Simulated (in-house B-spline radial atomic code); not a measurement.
## Am XXXIV (Am33+): [Kr] 4d10 4f14 5s2

Method: Dirac-Hartree-Fock, average of configuration, Fermi nucleus of rms radius 5.9048 fm. Calculated with a B-spline radial code for spherical atoms.

Z_r = [3n² - l(l+1)]/(2<r>); Z_e = n√(-2ε); the last column is Slater's effective charge. Values are occupation-weighted means over j. An effective charge above Z reflects the relativistic contraction of the inner shells.

```csv
shell,electrons,ε (eV),<r> (bohr),Z_r,Z_e,Slater
1s,2,-126940,0.01302,115.25,96.59,94.70
2s,2,-25017,0.05375,111.62,85.76,90.85
2p,6,-21162,0.05044,99.12,78.88,90.85
3s,2,-7197.4,0.1398,96.53,69.00,83.75
3p,6,-6102.4,0.1438,86.92,63.53,83.75
3d,10,-5019.2,0.1326,79.16,57.62,73.85
4s,2,-2609.3,0.3012,79.69,55.39,67.25
4p,6,-2236.4,0.3217,71.49,51.28,67.25
4d,10,-1824.8,0.3327,63.12,46.32,55.85
4f,14,-1425.2,0.3209,56.10,40.94,44.45
5s,2,-1228.3,0.578,64.87,47.51,39.45
```

The least bound orbital is 5s1/2 at -1228 eV, and it is also the most diffuse (<r> = 0.578 bohr).

Spin-orbit splittings of the orbital energies (j = l + 1/2 above j = l - 1/2 when positive): 2p 4503 eV, 3p 1060 eV, 3d 210.1 eV, 4p 290 eV, 4d 53.87 eV, 4f 14.53 eV.

For the 1s electron the small component carries 13.7 % of the norm, the zero-frequency Breit interaction raises the level by 570.6 eV, self-energy by 399.4 eV, and vacuum polarisation lowers it by 104.4 eV.

The density falls to 0.001 bohr⁻³ at 1.242 bohr; Σ<r²> = 5.0104 bohr² gives, by the non-relativistic formula and without the paramagnetism of open shells, a Langevin diamagnetic susceptibility of -3.968×10⁻⁶ cm³/mol.

Time and hardware: a run of the calculation behind this took 1.1 s on one thread (processor not recorded).
